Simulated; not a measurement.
The gradient vanishes at this geometry of SiCH4.

```xyz
6

Si     0.0000     0.5319    -1.3586
C      0.0000     0.1113     0.5058
H      0.0000    -0.9234    -1.8752
H      0.0000    -0.9464     0.7942
H      0.8706     0.6133     0.9668
H     -0.8706     0.6133     0.9667
```
Charge 0, spin multiplicity 1.

**Question.** Minimum or saddle, according to PBE/def2-TZVP, restricted?

**Answer.** First-order saddle, 224i cm⁻¹. Vibrational wavenumbers (cm⁻¹): 224i, 584, 601, 673, 873, 1198, 1383, 1383, 1936, 2938, 2989, 3069. The lowest imaginary mode moves mainly H3, H5, H6. Stepping along it and relaxing lowers the energy by 0.045 eV: the network is kept, and the end is three-dimensional, 5 bonds (1 C with 4 neighbours, 1 Si with 2 neighbours), SMILES C[SiH] (that point against this one: another conformation, H–C–Si–H torsions 57/58/180° against 0/124°), and the point group is then Cs (minimum). Another start of this set ends 0.147 eV lower than the final point (C=[SiH2]; C2v).
